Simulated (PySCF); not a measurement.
A species of formula C3H6N2OSi has this rotational fingerprint, computed with PBE0/def2-SVPD in PySCF (dipole) on a GFN2-xTB geometry, gas phase:

* Rotational constants: A = 3981, B = 1437, C = 1222 MHz
* Dipole components: |μa| = 4.06 D, |μb| = 4.22 D, |μc| = 1.74 D
* Inertial defect: -65.06 u·Å²
* κ: -0.84

Question: Which structure is it? (One computed conformer of each.)
A. `[CH3:1][C:2](=[O:3])[NH:4][SiH2:5][C:6]#[N:7]` with C1–C2–N4–Si5 -179°, C2–N4–Si5–C6 65°
B. `CC1=NN=C([SiH3])O1`
C. `[SiH3:1][O:2][c:3]1[cH:4][n:5][cH:6][nH:7]1` with Si1–O2–C3–C4 0°

Answer: A. It is CC(=O)N[SiH2]C#N, an asymmetric top, point group C1. The candidates at the same level (rigid rotor, commonest isotopes):

```tsv
SMILES	A (MHz)	B (MHz)	C (MHz)	μa (D)	μb (D)	μc (D)	Δ (u·Å²)	point group	rotor
[SiH3]Oc1cnc[nH]1	7644	1298	1124	1.90	2.66	0.00	-5.76	Cs	near-prolate asymmetric top
Cc1nnc([SiH3])o1	6597	1349	1143	0.11	3.29	0.02	-8.94	–	near-prolate asymmetric top
CC(=O)N[SiH2]C#N	3981	1437	1222	4.06	4.22	1.74	-65.06	C1	asymmetric top
```

`[SiH3]Oc1cnc[nH]1` has A 92 % too high; `Cc1nnc([SiH3])o1` has A 66 % too high. No structure here is proved a minimum.

Timing: 3 timed runs behind this (TDDFT PBE0/def2-SVPD; inputs of 13 atoms) needed 43 to 67 s of wall time each, on one thread of Arm Neoverse N1 (where recorded). Some hosts were shared with other jobs.
